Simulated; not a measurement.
The numbers below are computed, except where a source is named.
Valence configurations of Lr II (all share [Rn]). Code: a radial shooting solver on a logarithmic mesh with Libxc functionals. Model: Dirac Kohn-Sham, PBEsol, spin-unpolarised, spherical densities, finite nucleus; open shells are shared between the two j in proportion to 2j + 1; Fermi nuclear charge, rms radius 5.95 fm (estimated from 0.836 A^(1/3) + 0.57 fm). Energies are relative to 5f14 7s2; eigenvalues in eV.

[
 {"valence": "5f14 7s2", "E (eV)": "0.000", "e(5f5/2)": "-20.983", "e(5f7/2)": "-18.326", "e(6d3/2)": "-", "e(6d5/2)": "-", "e(7p1/2)": "-"},
 {"valence": "5f13 6d1 7s2", "E (eV)": "13.239", "e(5f5/2)": "-26.327", "e(5f7/2)": "-23.555", "e(6d3/2)": "-10.229", "e(6d5/2)": "-9.135", "e(7p1/2)": "-"},
 {"valence": "5f12 6d1 7s2 7p1", "E (eV)": "35.024", "e(5f5/2)": "-35.065", "e(5f7/2)": "-32.171", "e(6d3/2)": "-14.077", "e(6d5/2)": "-12.653", "e(7p1/2)": "-9.459"},
 {"valence": "5f14 6d1 7s1", "E (eV)": "3.438", "e(5f5/2)": "-19.772", "e(5f7/2)": "-17.119", "e(6d3/2)": "-7.940", "e(6d5/2)": "-7.107", "e(7p1/2)": "-"},
 {"valence": "5f13 7s2 7p1", "E (eV)": "16.810", "e(5f5/2)": "-29.657", "e(5f7/2)": "-26.878", "e(6d3/2)": "-", "e(6d5/2)": "-", "e(7p1/2)": "-9.053"},
 {"valence": "5f14 6d0.5 7s1.5", "E (eV)": "1.698", "e(5f5/2)": "-20.354", "e(5f7/2)": "-17.700", "e(6d3/2)": "-8.295", "e(6d5/2)": "-7.432", "e(7p1/2)": "-"},
 {"valence": "5f12 7s2 7p2", "E (eV)": "40.877", "e(5f5/2)": "-38.549", "e(5f7/2)": "-35.646", "e(6d3/2)": "-", "e(6d5/2)": "-", "e(7p1/2)": "-10.724"},
 {"valence": "5f12 6d3 7p1", "E (eV)": "38.708", "e(5f5/2)": "-31.773", "e(5f7/2)": "-28.888", "e(6d3/2)": "-12.031", "e(6d5/2)": "-10.760", "e(7p1/2)": "-8.561"},
 {"valence": "5f11 7s2 7p3", "E (eV)": "72.570", "e(5f5/2)": "-47.640", "e(5f7/2)": "-44.614", "e(6d3/2)": "-", "e(6d5/2)": "-", "e(7p1/2)": "-12.294"},
 {"valence": "5f13.5 7s2 7p0.5", "E (eV)": "7.526", "e(5f5/2)": "-25.291", "e(5f7/2)": "-22.573", "e(6d3/2)": "-", "e(6d5/2)": "-", "e(7p1/2)": "-8.152"}
]

NIST lists [Rn] 5f14 7s2 as the ground configuration; this level of theory agrees among the configurations tried. The energies are those of spherical spin-averaged densities, not of single terms.

Time and hardware: 10 timed runs behind this needed 0.22 to 0.26 s of wall time each (median 0.24 s), on one thread (processor not recorded).
